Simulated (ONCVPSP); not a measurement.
Pseudopotential generation for tungsten: ONCV, PBE, scalar-relativistic.

Input for ONCVPSP 4.0.1:

```
# ATOM AND REFERENCE CONFIGURATION
# atsym  z   nc   nv     iexc    psfile
  W 74.00    9    5        4      upf
#
#   n    l    f
    1    0    2.00
    2    0    2.00
    2    1    6.00
    3    0    2.00
    3    1    6.00
    3    2   10.00
    4    0    2.00
    4    1    6.00
    4    2   10.00
    4    3   14.00
    5    0    2.00
    5    1    6.00
    5    2    4.00
    6    0    2.00
#
# PSEUDOPOTENTIAL AND OPTIMIZATION
# lmax
    3
#
#   l,   rc,      ep,       ncon, nbas, qcut
    0    1.40    0.00    3    6    6.50
    1    1.35    0.00    5    9    6.10
    2    0.65    0.00    4    7   16.40
    3    0.80    0.00    4    8   25.00
#
# LOCAL POTENTIAL
# lloc, lpopt,  rc(5),   dvloc0
    4    5    0.65    0.00
#
# VANDERBILT-KLEINMAN-BYLANDER PROJECTORs
# l, nproj, debl
    0    2    3.80
    1    2    2.30
    2    3    1.10
    3    1    4.00
#
# MODEL CORE CHARGE
# icmod, fcfact, rcfact
    0    0.00    0.00
#
# LOG DERIVATIVE ANALYSIS
# epsh1, epsh2, depsh
   -4.00    5.00    0.02
#
# OUTPUT GRID
# rlmax, drl
    6.00    0.01
#
# TEST CONFIGURATIONS
# ncnf
    4
# nvcnf
#   n    l    f
    5
    4    3   14.00
    5    0    2.00
    5    1    6.00
    5    2    4.00
    6    0    1.00
#
    5
    4    3   14.00
    5    0    2.00
    5    1    6.00
    5    2    4.00
    6    0    0.00
#
    5
    4    3   14.00
    5    0    2.00
    5    1    6.00
    5    2    3.00
    6    0    0.00
#
    5
    4    3   14.00
    5    0    2.00
    5    1    6.00
    5    2    3.00
    6    0    2.00
#
```

Command:

```bash
oncvpsp.x < W.dat > W.out
```

Resulting log (shortened: citation, most of the input echo, consistency checks and plot data are left out):

```
[... start of the log left out ...]
         0.00001     0.00027      156.48

Calculating optimized projector #   2

 for l=   1

    Fraction of norm inside rc  0.108550
    Optimizing pswf for qcut=   6.09 a_B^-1,  ecut=  18.52 Ha
    Residual kinetic energy error=  6.17D-03 Ha

    Energy error per electron        Cutoff
         Ha          eV             Ha
         0.01000     0.27211       15.88
         0.00100     0.02721       38.70
         0.00010     0.00272      110.82
         0.00001     0.00027      179.95

   Wellstate for l =  2  n =  6
     eigenvalue =   0.9354
     asymptotic potential =   1.4354
     half-point radius =  3.7693

   Wellstate for l =  2  n =  7
     eigenvalue =   2.0354
     asymptotic potential =   2.5354
     half-point radius =  3.9425

Calculating optimized projector #   1

 for l=   2

    Fraction of norm inside rc  0.026396
    Optimizing pswf for qcut=  16.41 a_B^-1,  ecut= 134.62 Ha
    Residual kinetic energy error=  5.29D+00 Ha
 ERROR pspot:  first pseudo wave function has node,          program will stop
 ERROR pspot: try changing psp parameters for this l
```

The run stopped because the optimised pseudo-wave of the first projector has a node, so the radial equation cannot be inverted for a potential.

The run took about 1.8 s on one core of a shared server CPU.
